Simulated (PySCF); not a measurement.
## Computed properties of C₃H₄ClF, SMILES C(/Cl)(=C\C)F

C₃H₄ClF, SMILES C/C=C(\F)Cl. Coordinates come from a B3LYP-D3(BJ)/def2-SVP optimisation. The values are those of a single conformer. All values are computed for the isolated molecule unless a solvent is named; none is compared with measurement here.

**Structure.** The optimised structure has Cs symmetry. All 21 harmonic modes at B3LYP-D3(BJ)/def2-SVP (PySCF) are real, so it is a minimum. With heavy atoms numbered as in [CH3:1]/[CH:2]=[C:3](\[F:4])[Cl:5], the shortest bond between them is C3–F4 at 1.333 Å and the longest C3–Cl5 at 1.732 Å.

**Vibrations.** The strongest infrared lines (harmonic, unscaled, degenerate partners summed) lie at 1761 cm⁻¹ (99 km/mol, C 95 %), 1062 cm⁻¹ (88 km/mol, C 57 %, H 22 %, F 19 %), 998 cm⁻¹ (62 km/mol, C 49 %, H 46 %). The softest mode is at 142 cm⁻¹ and the zero-point energy is 39.6 kcal/mol.

**Electronic structure.** ωB97X/def2-TZVP (PySCF) places the frontier levels at -9.52 and 2.40 eV, a gap of 11.92 eV, and gives a dipole moment of 1.77 D and a mean polarisability of 49.9 bohr³. PBE/def2-TZVP (PySCF) at the same geometry gives -5.97 and -0.82 eV, so its gap is 6.77 eV narrower. An orbital gap is neither the optical nor the fundamental gap.

**Excitations.** TDDFT-ωB97X/def2-SVPD (PySCF) has S1 at 6.69 eV (185 nm, f = 0.000, dark); the most intense of the 10 singlets computed lies at 7.13 eV (f = 0.46). T1 (TDA) is at 4.28 eV. TDDFT-PBE/def2-SVPD (PySCF) puts S1 at 5.77 eV. No vertical singlet excitation falls in the visible range (under 3.1 eV).

**NMR.** GIAO shifts at B3LYP/pcSseg-1 (PySCF) (non-relativistic, atoms alike by connectivity averaged): ¹³C from 15.5 to 164.3 ppm against TMS; ¹H from 2.1 to 5.1 ppm against TMS; ¹⁹F at -86.3 ppm against CFCl3. Without spin–orbit terms, shifts of atoms bonded to Cl or Br come out too high.

**Solvation.** SMD-M06-2X/def2-SVP (PySCF) gives 1.3 kcal/mol in water, -2.8 kcal/mol in diethylether, -2.3 kcal/mol in tetrahydrofuran (1 M in both phases, gas-phase geometry).
